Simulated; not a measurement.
Other settings, tried on MgMe(CCH) (C3H4Mg).

```yaml
crystal:
  periodic: [false, false, false]
  atoms:
    - {symbol: Mg, position_ang: [0.004061, -0.000251, 0.008996]}
    - {symbol: C, position_ang: [-0.002976, -0.018386, 2.093452]}
    - {symbol: H, position_ang: [-0.843532, 0.564430, 2.501619]}
    - {symbol: H, position_ang: [0.922481, 0.410836, 2.508194]}
    - {symbol: H, position_ang: [-0.093524, -1.041713, 2.490205]}
    - {symbol: C, position_ang: [0.005519, 0.016296, -2.025500]}
    - {symbol: C, position_ang: [0.004504, 0.029017, -3.251635]}
    - {symbol: H, position_ang: [0.003465, 0.039772, -4.325322]}
basis:
  gaussian: {orbitals: def2-mTZVP}
magnetization: {spin_polarized: true, initial_magnetization: 0}
hamiltonian: {xc: {name: rPW86-PBE}, dispersion: d3bj}
scf: {lower_state_search: off}
```

```sh
$ dft run in.yaml --threads 4 --pin off --events-out ev --progress --plain --max-ram 3916MiB
```

Shortened log:

```
Functional definition: rPW86-PBE
913 factors; their error is unknown
mean field evaluation 1: about -8613.5514 eV, gradient 6.3e1 eV
mean field evaluation 2: about -8573.1386 eV, gradient 9.4e1 eV
mean field evaluation 4: about -8629.5140 eV, gradient 2.9e1 eV
mean field evaluation 8: about -8633.6940 eV, gradient 6.0e-2 eV
mean field evaluation 16: about -8633.6396 eV, gradient 2.1e-3 eV
mean field -8633.63958110 eV, -317.2804025145 hartree, gradient 4.9e-6 eV, S^2 0.000000; 0 other end points of the search recorded, 0 dependent functions left out
reference -8633.63969620 eV, -317.2804067442 hartree; 17, 17 occupied and 66, 66 virtual orbitals, 913 factors
Total energy: -8633.76120662 eV, -317.2848721697 hartree
Checks for a lower state left out: stability, starts, cluster_reference, orbital_swaps, neighbouring_geometries, increment
```

Run time 1.4 s (4 threads of Arm Neoverse V1 on a shared host).
